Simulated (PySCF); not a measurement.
# Polarisability and C₆ of At⁻ (astatine, charge -1)

[Rn], closed-shell 1S. Calculation: PySCF 2.14, in aug-cc-pVTZ-DK3; scalar relativity by spin-free X2C-1e. Coupled (time-dependent) response in atomic units; α is the mean over directions.

```tsv
method	mean α (bohr³)	C₆ (like pair)	S(−4)
M06	88.46	1447	2079
```

S(−4) is the Cauchy moment in α(ω) = α(0) + S(−4) ω² + …

α(iu) at M06:

```
u (hartree)  α(iu) (bohr³)
          0          88.46
     0.0500          83.68
      0.100          72.87
      0.200          50.97
      0.300          35.93
      0.500          20.13
      0.750          11.72
       1.00          7.769
       1.50          4.261
       2.00          2.758
       3.00          1.461
       5.00         0.6170
```

A single London oscillator, α(iu) = α/(1 + u²/ω²), gives C₆ = (3/4) ω α². Matching the computed C₆ needs ω = 4 × 1447 / (3 × 88.46²) = 0.247 hartree.

For an ion, C₆ is the dispersion term alone; charge-induced terms of lower order in 1/R come first.

Spin-orbit coupling, which splits the p, d and f shells strongly at this Z, is absent.
